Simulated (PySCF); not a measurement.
# Ionisation energy of At⁸³⁺ by level of theory

At⁸³⁺ 1s2 → At⁸⁴⁺ 1s1 [1s1/2^1, M_J = 1/2], as a difference of total energies. All numbers are calculated (PySCF 2.14, the two-component X2C-1e Hamiltonian, in an even-tempered Gaussian basis (14 s from 320 bohr⁻², ratio 2.4; 12 p from 420 bohr⁻², ratio 2.4; 3 d from 1300 bohr⁻², ratio 2.6; 3 f from 1900 bohr⁻², ratio 2.6)). Correlated levels: nothing frozen; the 26 highest virtual spinors dropped. "Screened" scales the spin-orbit matrix elements by Boettger's factors to mimic the two-electron term; Breit and QED terms are absent.

```json
{"method": "GHF (screened spin-orbit)", "ionisation energy (eV)": "108240.6"}
{"method": "GMP2 (screened spin-orbit)", "ionisation energy (eV)": "108242.9"}
```

Problem. How much does correlation contribute at GMP2 (screened spin-orbit)?

Solution. 108242.9 − (108240.6) = 2.3 eV, measured against GHF (screened spin-orbit).

For this ion Breit and QED terms and the two-electron picture change, all absent here, outweigh the correlation shift from GHF to GMP2.

For comparison: 107930 ± 0.4 eV (theoretical estimate listed by NIST; NIST Atomic Spectra Database, ionization energies).
